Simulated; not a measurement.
Final energies of [F3Ge]+ in kcal/mol relative to the state "singlet", each level at its own relaxed geometry (unnamed code in def2-TZVP; open shells unrestricted; singlets unrestricted at PBE, unrestricted at r2SCAN, unrestricted at B3LYP (VWN5), unrestricted at PBE0). An optimiser finds the nearest stationary point, so a lower structure may exist.

The multiplicity alone is fixed; the levels may sit in different spatial states of the open shells.

The structure taken as zero, at PBE0/def2-TZVP:

```xyz
4

F     -1.0815    -1.2441     0.0203
Ge     0.0000     0.0000     0.0000
F      1.6182    -0.3147    -0.0196
F     -0.5368     1.5588    -0.0008
```
Charge +1, spin multiplicity 1.

```
state             ends at PBE0 as   PBE  r2SCAN  B3LYP (VWN5)  PBE0
-------  ------------------------  ----  ------  ------------  ----
triplet   bonds of the start (Cs)  78.8    81.5          84.0     …
singlet  bonds of the start (D3h)   0.0     0.0           0.0   0.0
```

**Question.** Estimate the withheld PBE0 energies.

**Answer.** 
- triplet, PBE0: 87.4
